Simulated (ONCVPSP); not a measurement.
**PBEsol ONCV dataset for lawrencium (Lr), scalar-relativistic all-electron reference.**

ONCVPSP 4.0.1 was run on this input:

```
# ATOM AND REFERENCE CONFIGURATION
# atsym  z   nc   nv     iexc    psfile
  Lr 103.00   15    3  -116133      upf
#
#   n    l    f
    1    0    2.00
    2    0    2.00
    2    1    6.00
    3    0    2.00
    3    1    6.00
    3    2   10.00
    4    0    2.00
    4    1    6.00
    4    2   10.00
    4    3   14.00
    5    0    2.00
    5    1    6.00
    5    2   10.00
    6    0    2.00
    6    1    6.00
    5    3   14.00
    7    0    2.00
    7    1    1.00
#
# PSEUDOPOTENTIAL AND OPTIMIZATION
# lmax
    3
#
#   l,   rc,      ep,       ncon, nbas, qcut
    0    2.75    0.00    4    8    1.90
    1    4.00    0.00    4    8    2.10
    2    3.60    0.04    4    8    2.40
    3    0.80    0.00    4    7   12.10
#
# LOCAL POTENTIAL
# lloc, lpopt,  rc(5),   dvloc0
    3    5    0.80    0.00
#
# VANDERBILT-KLEINMAN-BYLANDER PROJECTORs
# l, nproj, debl
    0    1    1.70
    1    2    1.00
    2    3    2.10
    3    0    2.00
#
# MODEL CORE CHARGE
# icmod, fcfact, rcfact
    1    0.25    0.00
#
# LOG DERIVATIVE ANALYSIS
# epsh1, epsh2, depsh
   -2.00    5.00    0.02
#
# OUTPUT GRID
# rlmax, drl
    6.00    0.01
#
# TEST CONFIGURATIONS
# ncnf
    4
# nvcnf
#   n    l    f
    3
    5    3   14.00
    7    0    2.00
    7    1    0.00
#
    3
    5    3   14.00
    7    0    1.00
    7    1    0.00
#
    3
    5    3   14.00
    7    0    0.00
    7    1    0.00
#
    4
    5    3   14.00
    7    0    1.50
    7    1    1.00
    6    2    0.50
#
```

Command:

```bash
oncvpsp.x < Lr.dat > Lr.out
```

Resulting log (shortened: citation, most of the input echo, consistency checks and plot data are left out):

```
ONCVPSP  (Optimized Norm-Conservinng Vanderbilt PSeudopotential)
scalar-relativistic version 4.0.1

#   n    l    f        energy (Ha)
    1    0    2.00    -5.6706074E+03
    2    0    2.00    -1.1095862E+03
    2    1    6.00    -8.7559761E+02
    3    0    2.00    -2.8985375E+02
    3    1    6.00    -2.2661763E+02
    3    2   10.00    -1.8187428E+02
    4    0    2.00    -7.8550683E+01
    4    1    6.00    -5.8041679E+01
    4    2   10.00    -4.0992027E+01
    4    3   14.00    -2.4081398E+01
    5    0    2.00    -1.8460178E+01
    5    1    6.00    -1.1825369E+01
    5    2   10.00    -5.8993593E+00
    6    0    2.00    -2.7117690E+00
    6    1    6.00    -1.1916043E+00
    5    3   14.00    -5.2706277E-01
    7    0    2.00    -2.4285202E-01
    7    1    1.00    -6.9721973E-02

Reference configufation results
  iterations    35
  all-electron total energy (Ha)   -3.75405961D+04

Begin loop to  construct optimized pseudo wave functions
and semi-local pseudopoentials for all angular momenta

Calculating optimized projector #   1

 for l=   0

    Fraction of norm inside rc  0.339347
    Optimizing pswf for qcut=   1.90 a_B^-1,  ecut=   1.80 Ha
    Residual kinetic energy error=  8.12D-03 Ha

    Energy error per electron        Cutoff
         Ha          eV             Ha
         0.01000     0.27211        1.65
         0.00100     0.02721        8.78
         0.00010     0.00272       20.87
         0.00001     0.00027       24.17

   Wellstate for l =  1  n =  9
     eigenvalue =   0.9303
     asymptotic potential =   1.4303
     half-point radius =  7.2442

Calculating optimized projector #   1

 for l=   1

    Fraction of norm inside rc  0.299387
    Optimizing pswf for qcut=   2.10 a_B^-1,  ecut=   2.21 Ha
    Residual kinetic energy error=  9.25D-05 Ha

    Energy error per electron        Cutoff
         Ha          eV             Ha
         0.01000     0.27211        0.34
         0.00100     0.02721        1.36
         0.00010     0.00272        2.47
         0.00001     0.00027        8.46

Calculating optimized projector #   2

 for l=   1

    Fraction of norm inside rc  0.219345
    Optimizing pswf for qcut=   2.10 a_B^-1,  ecut=   2.21 Ha
    Residual kinetic energy error=  1.44D-02 Ha

    Energy error per electron        Cutoff
         Ha          eV             Ha
         0.01000     0.27211        2.40
         0.00100     0.02721        4.33
         0.00010     0.00272       13.03
         0.00001     0.00027       15.84

WARNING wellstate: localized bound state found for n= 6 l= 2
WARNING this state with energy -0.11009536
WARNING will be used for the first projector

   Wellstate for l =  2  n =  9
     eigenvalue =   1.9899
     asymptotic potential =   2.4899
     half-point radius =  5.8016

   Wellstate for l =  2  n = 11
     eigenvalue =   4.0899
     asymptotic potential =   4.5899
     half-point radius =  6.0028

Calculating optimized projector #   1

 for l=   2

    Fraction of norm inside rc  0.762152
    Optimizing pswf for qcut=   2.40 a_B^-1,  ecut=   2.88 Ha
    Residual kinetic energy error=  1.92D-02 Ha

    Energy error per electron        Cutoff
         Ha          eV             Ha
         0.01000     0.27211        3.77
         0.00100     0.02721       15.62
         0.00010     0.00272       19.20
         0.00001     0.00027       25.52

Calculating optimized projector #   2

 for l=   2

    Fraction of norm inside rc  0.242690
    Optimizing pswf for qcut=   2.40 a_B^-1,  ecut=   2.88 Ha
    Residual kinetic energy error=  7.30D-01 Ha

    Energy error per electron        Cutoff
         Ha          eV             Ha
         0.01000     0.27211        6.38
         0.00100     0.02721       20.98
         0.00010     0.00272       24.25
         0.00001     0.00027       30.52

Calculating optimized projector #   3

 for l=   2

    Fraction of norm inside rc  0.186441
    Optimizing pswf for qcut=   2.40 a_B^-1,  ecut=   2.88 Ha
    Residual kinetic energy error=  1.41D+00 Ha

    Energy error per electron        Cutoff
         Ha          eV             Ha
         0.01000     0.27211        7.09
         0.00100     0.02721        9.17
         0.00010     0.00272       19.30
         0.00001     0.00027       29.63

Calculating optimized projector #   1

 for l=   3

    Fraction of norm inside rc  0.381710
    Optimizing pswf for qcut=  12.08 a_B^-1,  ecut=  72.97 Ha
    Residual kinetic energy error=  4.45D-02 Ha

    Energy error per electron        Cutoff
         Ha          eV             Ha
         0.01000     0.27211      136.22
         0.00100     0.02721      287.43
         0.00010     0.00272      330.24
         0.00001     0.00027      449.57

Construct Vanderbilt / Kleinmman-Bylander projectors

B matrix Hermiticity error, ll=   1
   1   2   -2.9332E-05

  Orthonormal projector coefficients  5.1963E+00  2.9703E-01

B matrix Hermiticity error, ll=   2
   1   2    1.0095E-04
   1   3    2.2158E-04
   2   3   -1.2445E-04

  Orthonormal projector coefficients  7.0399E+00 -2.2787E+00 -1.1132E+00

Model core correction analysis
  based on d2Exc/dn_idn_j

d2excae - all-electron derivatives

   -1.607221D-02   -1.621849D-03   -4.680606D-04
   -1.629624D-03   -2.264924D-02   -7.949026D-03
   -4.810220D-04   -9.469590D-03   -4.737231D-03

d2excps - pseudofunction derivatives with no core correction

   -3.285245D-02   -2.156077D-03   -3.064228D-04
   -2.163663D-03   -2.615536D-02   -8.749901D-03
   -3.194186D-04   -1.026979D-02   -4.666576D-03

rms 2nd derivative error    5.732742E-03

Polynomial model core charge

d2excps - pseudofunction derivatives with core correction

   -3.083007D-02   -1.579723D-03   -2.258348D-04
   -1.587479D-03   -2.266931D-02   -8.302478D-03
   -2.388167D-04   -9.823231D-03   -4.772144D-03

rms 2nd derivative error    4.923494E-03

Pseudoatom total energy -107.788664

Diagnostic tests using Vanderbilt-Kleinman-Bylander pseudopotentials
  1 or more projectors used as specified by nproj input data

   l    rcore       rmatch      e in        delta e   norm test  slope test

   0   2.7584180   2.8421695  -0.2428520  -0.0000004   1.0000001   1.0000851

   1   4.0209888   4.1430747  -0.0697220   0.0000000   1.0000093   0.9999975
   1   4.0209888   4.1430747   0.9302780   0.0000043   1.0001069   1.0001069

   2   3.6105154   3.7201385  -0.1100954  -0.0000009   0.9999352   0.9999315
   2   3.6105154   3.7201385   1.9899046   0.0000031   1.0002079   1.0002079
   2   3.6105154   3.7201385   4.0899046   0.0000122   0.9999969   0.9999969

   3   0.8044074   0.8288309  -0.5270628   0.0003919   1.0000680   0.9996343

 Testing for bound ghosts
   n   l    E NL Schr. Eq   E Basis Diag.   E Cutoff

       0                      -42.224698     24.51  WARNING - GHOST(-)
       0                      -13.170537     24.51  WARNING - GHOST(-)
   1   0       -0.242852       -0.241360     24.51

       1                      -17.519618     18.60  WARNING - GHOST(-)
       1                       -2.200083     18.60  WARNING - GHOST(-)
   2   1       -0.069722       -0.068292     18.60

       2                       -4.878322     34.02  WARNING - GHOST(-)
   3   2       -0.110096       -0.109922     34.02

 Testing for highly-localized positive-energy ghosts
       l    <radius>/rc     E Basis Diag.   E Cutoff

       0        0.444358       -0.061360     24.51  WARNING - GHOST(+)

Test configuration 0

   n   l     f        eae           eps        diff
   1   0  2.0000-5670.60742063
   2   0  2.0000-1109.58616449
   2   1  6.0000 -875.59761247
   3   0  2.0000 -289.85374694
   3   1  6.0000 -226.61763441
   3   2 10.0000 -181.87427930
   4   0  2.0000  -78.55068301
   4   1  6.0000  -58.04167870
   4   2 10.0000  -40.99202696
   4   3 14.0000  -24.08139846
   5   0  2.0000  -18.46017761
   5   1  6.0000  -11.82536879
   5   2 10.0000   -5.89935931
   6   0  2.0000   -2.71176895
   6   1  6.0000   -1.19160435
   5   3 14.0000   -0.52706277   -0.52667084    3.92D-04
   7   0  2.0000   -0.24285202   -0.24285244   -4.28D-07
   7   1  1.0000   -0.06972197   -0.06972197    7.58D-09

    Total energies and differences
      AE_ref= -3.75405961D+04  AE_tst= -3.75405961D+04  dif=  0.00D+00
      PS_ref= -1.07788664D+02  PS_tst= -1.07788664D+02  dif=  0.00D+00
      PSP excitation error=  0.00D+00

Test configuration 1

   n   l     f        eae           eps        diff
   1   0  2.0000-5670.80692208
   2   0  2.0000-1109.78541090
   2   1  6.0000 -875.79687952
   3   0  2.0000 -290.05273457
   3   1  6.0000 -226.81661932
   3   2 10.0000 -182.07326696
   4   0  2.0000  -78.74961482
   4   1  6.0000  -58.24060817
   4   2 10.0000  -41.19095139
   4   3 14.0000  -24.28030671
   5   0  2.0000  -18.65902710
   5   1  6.0000  -12.02423061
   5   2 10.0000   -6.09823648
   6   0  2.0000   -2.91038690
   6   1  6.0000   -1.39002793
   5   3 14.0000   -0.72579274   -0.71975479    6.04D-03
   7   0  2.0000   -0.42337427   -0.42253962    8.35D-04

    Total energies and differences
      AE_ref= -3.75405961D+04  AE_tst= -3.75404545D+04  dif=  1.42D-01
      PS_ref= -1.07788664D+02  PS_tst= -1.07646980D+02  dif=  1.42D-01
      PSP excitation error= -7.54D-05

Test configuration 2

psatom: WARNING lschvkbb convergence error n,l,iter=   1   0  47
ea(ii),et,emin,emax -6.054857E-01 -6.151347E-01 -6.151347E-01 -6.151347E-01
run_config: WARNING for fully non-local PS atom, stg. 1
 WARNING no output for configuration 3

Test configuration 3

psatom: WARNING lschvkbb convergence error n,l,iter=   2   1   4
ea(ii),et,emin,emax -7.514848E-02 -8.266333E-02 -8.266333E-02 -8.266333E-02
run_config: WARNING for fully non-local PS atom, stg. 1
 WARNING no output for configuration 4

Test configuration 4

   n   l     f        eae           eps        diff
   1   0  2.0000-5670.59279368
   2   0  2.0000-1109.57049178
   2   1  6.0000 -875.58192302
   3   0  2.0000 -289.83835301
   3   1  6.0000 -226.60225052
   3   2 10.0000 -181.85879876
   4   0  2.0000  -78.53532141
   4   1  6.0000  -58.02629778
   4   2 10.0000  -40.97661777
   4   3 14.0000  -24.06603030
   5   0  2.0000  -18.44461735
   5   1  6.0000  -11.80967162
   5   2 10.0000   -5.88334107
   6   0  2.0000   -2.69472392
   6   1  6.0000   -1.17637935
   5   3 14.0000   -0.51079229   -0.51450310   -3.71D-03
   7   0  1.5000   -0.23757500   -0.23834462   -7.70D-04
   7   1  1.0000   -0.06882941   -0.06870779    1.22D-04
   6   2  0.5000   -0.10253576   -0.10506714   -2.53D-03

    Total energies and differences
      AE_ref= -3.75405961D+04  AE_tst= -3.75405292D+04  dif=  6.69D-02
      PS_ref= -1.07788664D+02  PS_tst= -1.07722152D+02  dif=  6.65D-02
      PSP excitation error=  3.47D-04
```

Note: ghosts flagged at negative energy: s at -1149.0 eV, s at -358.4 eV, p at -476.7 eV, p at -59.9 eV, d at -132.7 eV and 1 more; no localised positive-energy state flagged. A true bound ghost makes a file unfit for plane-wave use.

The run took about 11 s on one core of a shared server CPU.
